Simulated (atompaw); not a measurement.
## Reading a pseudo-wave (Ra)

Columns: radius, all-electron u(r) and pseudo u(r) of the 7s shell (level -3.42 eV) of radium in the configuration [Xe] 4f14 5d10 6s2 6p6 6d0 7s2 7p0; LDA (PW92), scalar-relativistic, PAW (atompaw) scheme, atompaw 4.2.0.5.

| r (bohr) | all-electron | pseudo |
| --- | --- | --- |
| 0.115 | 0.0788 | -0.0494 |
| 0.231 | -0.0920 | -0.0976 |
| 0.346 | -0.0521 | -0.1422 |
| 0.462 | 0.0979 | -0.1825 |
| 0.577 | 0.1604 | -0.2164 |
| 0.692 | 0.1207 | -0.2432 |
| 0.808 | 0.0250 | -0.2621 |
| 0.923 | -0.0797 | -0.2721 |
| 1.038 | -0.1669 | -0.2731 |
| 1.154 | -0.2255 | -0.2648 |
| 1.269 | -0.2526 | -0.2475 |
| 1.385 | -0.2519 | -0.2215 |
| 1.500 | -0.2290 | -0.1879 |
| 1.615 | -0.1894 | -0.1475 |
| 1.731 | -0.1379 | -0.1009 |
| 1.846 | -0.0797 | -0.0503 |
| 1.962 | -0.0176 | 0.0037 |
| 2.077 | 0.0446 | 0.0588 |
| 2.192 | 0.1056 | 0.1142 |
| 2.308 | 0.1642 | 0.1688 |
| 2.423 | 0.2186 | 0.2207 |
| 2.538 | 0.2685 | 0.2693 |
| 2.654 | 0.3141 | 0.3143 |
| 2.769 | 0.3545 | 0.3545 |
| 2.885 | 0.3903 | 0.3903 |
| 3.000 | 0.4211 | 0.4211 |

(1) How many radial nodes do the two functions have?

(2) Is the pseudo-wave norm-conserving?

## Answers

(1) The all-electron 7s function has n − l − 1 = 6 (the table is too coarse to show those close to the nucleus); the pseudo-wave has 1, since 1 lower shell of the same l stays in the valence.

(2) No, it belongs to a PAW set: the norm inside the radius is not constrained, and the difference is carried by the augmentation charge.

Run time: the atompaw run behind this needed 9.1 s of wall time on one thread (processor not recorded).
